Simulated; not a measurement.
`CO[Si]C` + `S[CH2][ZnH]` → `CO[SiH]` + `CS[CH2][ZnH]` at 600 K and 1 bar (redistribution).

Gas-phase electronic energies from the program, PBE0-D4/def2-TZVP geometries. CCSD(T)/CBS adds triple-zeta CCSD(T) − MP2 to the extrapolated MP2 energy (def2 sets, frozen cores). Scalar relativity is left out up to krypton. One conformer a species, not always the lowest.

```tsv
species	CCSD(T)/CBS energy (Eh)	H − E (kJ/mol)	S (J/(mol·K))
`CO[Si]C`	-443.95718	258.8	408.3
`S[CH2][ZnH]`	-2216.58625	154.9	375.7
`CO[SiH]`	-404.67988	167.6	334.2
`CS[CH2][ZnH]`	-2255.84623	244.8	431.5
```

H − E and S are ideal-gas, rigid-rotor, harmonic terms from PBE0-D4/def2-TZVP, for one conformer and one mirror image of each species. 1 Eh = 2625.50 kJ/mol, R = 8.31446 J/(mol·K).

Question: By hand: ΔE, ΔH, ΔS and ΔG.

Answer: ΔE = (-404.67988) + (-2255.84623) − (-443.95718) − (-2216.58625) = 0.01732 Eh = 45.5 kJ/mol. Δ(H − E) = 167.6 + 244.8 − 258.8 − 154.9 = -1.3, so ΔH = 44.2 kJ/mol. ΔS = 334.2 + 431.5 − 408.3 − 375.7 = -18.3 J/(mol·K). ΔG = 44.2 − 600 × (-18.3)/1000 = 55.2 kJ/mol.

Question: By hand: the equilibrium constant, and the temperature at which ΔG would vanish if ΔH and ΔS stayed fixed.

Answer: log₁₀ K = −ΔG/(RT ln 10) = -4.8. ΔH and −TΔS have one sign here, so there is no such temperature.

ΔH outweighs TΔS. A doubt of 5 kJ/mol in ΔE shifts log₁₀ K by 0.4 here. Other conformers and mirror images would add mixing entropy, several J/(mol·K) or more a flexible species. Modes under 60 cm⁻¹, often nearly free rotors, make the harmonic entropy too high. These are equilibria of isolated gas molecules and say nothing of rates. Largest T1 diagnostic: 0.015 (customary marks: 0.02 for closed shells, 0.045 for open ones).

Wall-clock times of runs on species here (7 to 10 atoms): PBE0-D4/def2-TZVP relaxation (4 runs), 11 to 61 s each; PBE0-D4/def2-TZVP vibrational analysis (4 runs), 39 s to 2.7 min each. They ran on 2 to 4 threads of Arm Neoverse V1 or Arm Neoverse V2 (where recorded). Some hosts were shared with other jobs. The program was a development build.
